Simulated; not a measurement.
Calculated with an electronic-structure code (gas phase, PBE0-D4/def2-TZVP geometries, no zero-point term in ΔE). CBS: MP2 limit from def2 TZ/QZ plus the TZ coupled-cluster correction, frozen cores. This one scheme is used for every species. DFT in def2-TZVPP. For Ge outer-core shells are correlated without core-valence functions, which leaves a few kJ/mol of doubt a bond. Scalar relativity is left out up to krypton. One conformer a species, not always the lowest.

Reaction (formal exchange of groups at a Ge–C bond): `C=[C](Cl)[GeH3]` + `CO[SiH2]F` → `CO[SiH](F)[GeH3]` + `C=CCl`

CCSD(T)/CBS gives -15.3 kJ/mol.

Q: Another level gave -22.8 kJ/mol. Which?
A. CCSD/def2-TZVPP
B. PBE-D4/def2-TZVPP
C. SCS-MP2/def2-TZVPP
D. r2SCAN0-D4/def2-TZVPP

A: D. r2SCAN0-D4 -22.8, PBE-D4 -29.9, CCSD/def2-TZVPP -14.4, SCS-MP2/def2-TZVPP -6.0 kJ/mol.

Largest T1 diagnostic among the species: 0.012.

Leaving LDA and LC-ωPBE aside and taking each functional with its dispersion term where it has one, the values, not all of them listed here, spread over 12.8 kJ/mol, from PBE-D4 to B2PLYP. At CCSD(T), def2-SVP lies +4.4 kJ/mol from the extrapolated value and def2-TZVPP +1.9 kJ/mol. From BLYP to BHLYP (50 % exact exchange), in def2-TZVPP and without D4, ΔE moves by +6.3 kJ/mol.

CCSD(T)/CBS has its own doubt, a few kJ/mol and more with outer-core shells, so smaller differences from it don't rank the levels.

Wall-clock times of runs on species here (6 to 12 atoms): LC-wPBE/def2-TZVPP single point (3 runs), 0.55 to 3.6 s each on 4 threads; PBE0-D4/def2-TZVP vibrational analysis (4 runs), 15 s to 4.3 min each on 2 to 4 threads. They ran on various Arm Neoverse and Intel Xeon processors (where recorded). Some hosts were shared, so the times are rough. The program was a development build.
